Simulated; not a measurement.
The radon ion Rn+, 85 electrons, occupied as [Hg] 6p5.

Calculated with a radial shooting solver on a logarithmic mesh with Libxc functionals: scalar-relativistic Kohn-Sham, r2SCAN, spin-polarised, spherical densities, finite nucleus; open shells are filled with parallel spins first (spin-orbit coupling, left out, can overturn this in heavy ions); meta-GGA in the generalised Kohn-Sham scheme; Fermi nuclear charge, rms radius 5.6915 fm.

Energy parts (Ry):
total: -47099.5486
kinetic: 53973.9810
electron-nucleus: -118078.4920
Hartree: 17844.5410
exchange-correlation: -839.5785

Orbitals (lengths in bohr, moments of r in powers of bohr; <r^-3> diverges for s and p1/2):
[
 {"orbital": "1s up", "occ.": "1", "eigenvalue (Ry)": "-7252.736", "<r^2>": "0.0003154", "<r^-3>": "-"},
 {"orbital": "1s down", "occ.": "1", "eigenvalue (Ry)": "-7252.733", "<r^2>": "0.0003154", "<r^-3>": "-"},
 {"orbital": "2s up", "occ.": "1", "eigenvalue (Ry)": "-1323.729", "<r^2>": "0.004752", "<r^-3>": "-"},
 {"orbital": "2s down", "occ.": "1", "eigenvalue (Ry)": "-1323.728", "<r^2>": "0.004752", "<r^-3>": "-"},
 {"orbital": "2p up", "occ.": "3", "eigenvalue (Ry)": "-1122.723", "<r^2>": "0.004120", "<r^-3>": "35860"},
 {"orbital": "2p down", "occ.": "3", "eigenvalue (Ry)": "-1122.722", "<r^2>": "0.004120", "<r^-3>": "35860"},
 {"orbital": "3s up", "occ.": "1", "eigenvalue (Ry)": "-326.1390", "<r^2>": "0.03043", "<r^-3>": "-"},
 {"orbital": "3s down", "occ.": "1", "eigenvalue (Ry)": "-326.1382", "<r^2>": "0.03043", "<r^-3>": "-"},
 {"orbital": "3p up", "occ.": "3", "eigenvalue (Ry)": "-269.0734", "<r^2>": "0.03194", "<r^-3>": "8493"},
 {"orbital": "3p down", "occ.": "3", "eigenvalue (Ry)": "-269.0722", "<r^2>": "0.03194", "<r^-3>": "8493"},
 {"orbital": "3d up", "occ.": "5", "eigenvalue (Ry)": "-214.1903", "<r^2>": "0.02653", "<r^-3>": "994.5"},
 {"orbital": "3d down", "occ.": "5", "eigenvalue (Ry)": "-214.1891", "<r^2>": "0.02653", "<r^-3>": "994.5"},
 {"orbital": "4s up", "occ.": "1", "eigenvalue (Ry)": "-78.85589", "<r^2>": "0.1434", "<r^-3>": "-"},
 {"orbital": "4s down", "occ.": "1", "eigenvalue (Ry)": "-78.85352", "<r^2>": "0.1434", "<r^-3>": "-"},
 {"orbital": "4p up", "occ.": "3", "eigenvalue (Ry)": "-60.09698", "<r^2>": "0.1650", "<r^-3>": "2144"},
 {"orbital": "4p down", "occ.": "3", "eigenvalue (Ry)": "-60.09461", "<r^2>": "0.1650", "<r^-3>": "2144"},
 {"orbital": "4d up", "occ.": "5", "eigenvalue (Ry)": "-39.35552", "<r^2>": "0.1830", "<r^-3>": "225.4"},
 {"orbital": "4d down", "occ.": "5", "eigenvalue (Ry)": "-39.35280", "<r^2>": "0.1830", "<r^-3>": "225.4"},
 {"orbital": "4f up", "occ.": "7", "eigenvalue (Ry)": "-16.79060", "<r^2>": "0.1964", "<r^-3>": "47.89"},
 {"orbital": "4f down", "occ.": "7", "eigenvalue (Ry)": "-16.78752", "<r^2>": "0.1964", "<r^-3>": "47.90"},
 {"orbital": "5s up", "occ.": "1", "eigenvalue (Ry)": "-15.77021", "<r^2>": "0.6648", "<r^-3>": "-"},
 {"orbital": "5s down", "occ.": "1", "eigenvalue (Ry)": "-15.76324", "<r^2>": "0.6652", "<r^-3>": "-"},
 {"orbital": "5p up", "occ.": "3", "eigenvalue (Ry)": "-10.30148", "<r^2>": "0.8539", "<r^-3>": "441.8"},
 {"orbital": "5p down", "occ.": "3", "eigenvalue (Ry)": "-10.29702", "<r^2>": "0.8537", "<r^-3>": "441.4"},
 {"orbital": "5d up", "occ.": "5", "eigenvalue (Ry)": "-4.17611", "<r^2>": "1.328", "<r^-3>": "34.47"},
 {"orbital": "5d down", "occ.": "5", "eigenvalue (Ry)": "-4.16749", "<r^2>": "1.320", "<r^-3>": "34.58"},
 {"orbital": "6s up", "occ.": "1", "eigenvalue (Ry)": "-2.33891", "<r^2>": "3.857", "<r^-3>": "-"},
 {"orbital": "6s down", "occ.": "1", "eigenvalue (Ry)": "-2.27957", "<r^2>": "3.838", "<r^-3>": "-"},
 {"orbital": "6p up", "occ.": "3", "eigenvalue (Ry)": "-1.22574", "<r^2>": "6.147", "<r^-3>": "53.50"},
 {"orbital": "6p down", "occ.": "2", "eigenvalue (Ry)": "-1.16157", "<r^2>": "6.225", "<r^-3>": "53.33"}
]

The highest occupied level is 6p down at -15.804 eV. For comparison, the ionisation energy in NIST's Atomic Spectra Database is 19.0 eV (theoretical). In exact Kohn-Sham theory the highest level is minus the ionisation energy, but local and semilocal functionals leave it too shallow, through self-interaction and a potential that decays too fast; potentials with the right tail come closer. The spin density at the nucleus is -7.10 e/bohr^3 (1s -0.86, 2s 0.41, 3s 0.57, 4s 0.55, 5s 2.36, 6s -10.13).

The run behind this took 0.35 s of wall time on one thread (processor not recorded).
